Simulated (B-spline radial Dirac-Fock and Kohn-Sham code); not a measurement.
Auger decay of the M3 hole in Cf³⁺

System: the Cf³⁺ ion in the configuration [Rn] 5f9, inside a Watson sphere of charge -3 and radius 2.2 Å (a model of the Madelung potential; inside it an electron's potential energy is raised by 19.6 eV).

Level of theory: one-electron (LDA, Dirac) transition rates at Dirac-Fock energies; an atomic code on a B-spline grid. Kinetic energies are configuration averages from the vacuum level; the two-hole energies are estimated from single-hole states.

| transition | kinetic energy (eV) | width (meV) | share (%) |
| --- | --- | --- | --- |
| M3-M5N6 | 270.5 | 2870 | 24.9 |
| M3-M5N7 | 289.0 | 3500 | 30.3 |
| M3-M4O3 | 338.8 | 146 | 1.3 |
| M3-M5O1 | 409.9 | 336 | 2.9 |
| M3-M5O2 | 489.7 | 367 | 3.2 |
| M3-M5O3 | 575.7 | 345 | 3.0 |
| M3-M5O4 | 695.6 | 118 | 1.0 |
| M3-M5O5 | 709.0 | 178 | 1.5 |
| M3-M5O6 | 839.2 | 133 | 1.2 |
| M3-M5O7 | 841.2 | 151 | 1.3 |
| M3-N3N3 | 2476.1 | 141 | 1.2 |
| M3-N3N4 | 2776.9 | 214 | 1.9 |
| M3-N3N5 | 2840.2 | 274 | 2.4 |
| M3-N3N6 | 3233.4 | 214 | 1.9 |
| M3-N3N7 | 3250.5 | 244 | 2.1 |
| M3-N6N7 | 4006.2 | 259 | 2.2 |

Coster-Kronig rates are the weakest part of this model and often come out 1.5 to 2.5 times too large. The listed channels hold 82 % of the non-radiative rate. Summed by principal shells, of 11.5 eV in all: MMN 56.7 %, MNN 18.4 %, MMO 17.1 %, MNO 5.0 %, MMP 1.9 %, MNP 0.4 %.

Values without a named source are computed, but for edge energies of neutral atoms, which are taken from tables.
